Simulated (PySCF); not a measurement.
**Deuteron quadrupole couplings in [RuCp(CO)2(SbH3)]+**

Compound: [RuCp(CO)2(SbH3)]+, C7H8O2RuSb (charge +1 and singlet state).
Geometry (PBE0-D3(BJ)/def2-SVP, Å), atoms numbered from 1 in this order:
```xyz
19
C7H8O2RuSb angstrom
Ru     0.1612    0.3337   -0.3047
C     -1.1044    0.3781    1.5380
C     -0.1031    1.4027    1.6122
C      1.1742    0.7753    1.6105
C      0.9749   -0.6434    1.5348
C     -0.4301   -0.8766    1.5043
H     -2.1827    0.5292    1.5616
H     -0.2860    2.4747    1.6852
H      2.1348    1.2853    1.6809
H      1.7539   -1.4044    1.5550
H     -0.9110   -1.8554    1.4832
C      1.7405    0.4816   -1.3289
O      2.7230    0.5919   -1.8926
C     -0.6861    1.6817   -1.3191
O     -1.2006    2.5329   -1.8722
Sb    -0.7511   -1.5084   -1.8943
H     -2.3935   -1.8797   -1.7696
H     -0.0721   -3.0471   -1.7439
H     -0.6047   -1.2586   -3.5556
```

Level: PBE0/pcSseg-1 (def2-TZVP on Ru, def2-TZVP on Sb) (PySCF, non-relativistic but for the core potentials past Kr); Q(2H) = 0.00286 b; rigid geometry, the same for H and D, with no vibrational averaging.

Q: What are Vzz, η and χzz (234.96 MHz × Q × Vzz) at all hydrogens?

A: 
| atom | bonded to | bond length (Å) | Vzz (au) | η | χzz (kHz) |
| --- | --- | --- | --- | --- | --- |
| H7 | C2 | 1.089 | 0.3046 | 0.06 | 205 |
| H8 | C3 | 1.090 | 0.3010 | 0.04 | 202 |
| H9 | C4 | 1.090 | 0.3012 | 0.04 | 202 |
| H10 | C5 | 1.089 | 0.3045 | 0.06 | 205 |
| H11 | C6 | 1.091 | 0.3016 | 0.02 | 203 |
| H17 | Sb16 | 1.689 | 0.1168 | 0.03 | 78 |
| H18 | Sb16 | 1.689 | 0.1168 | 0.03 | 78 |
| H19 | Sb16 | 1.686 | 0.1169 | 0.02 | 79 |

Q: Average by the element that carries the hydrogen.

A: on C: 203 kHz over 5 positions, mean bond length 1.090 Å; on Sb: 78 kHz over 3 positions, mean bond length 1.688 Å.

Q: Give the 2H NMR doublet splittings at H18 for a magnetic field along the z, y and x axes of the gradient: 3χ/2, 3χ(1 + η)/4, 3χ(1 − η)/4.

A: With |χ| = 78.5 kHz and η = 0.030: 118, 61 and 57 kHz, to first order and without motion.

Isolated species at its PBE0-D3(BJ)/def2-SVP geometry, gas phase. Atoms past krypton carry effective core potentials; spin–orbit coupling is left out. The small basis limits the accuracy of the gradients.

The run behind these numbers computed NMR shieldings as well. The run took 70 s wall (with the writing of density and orbital grids) on AMD EPYC 9B45, one thread, shared host with 96 logical CPUs at a one-minute load of 34, and the process peaked at 1.5 GiB of memory.
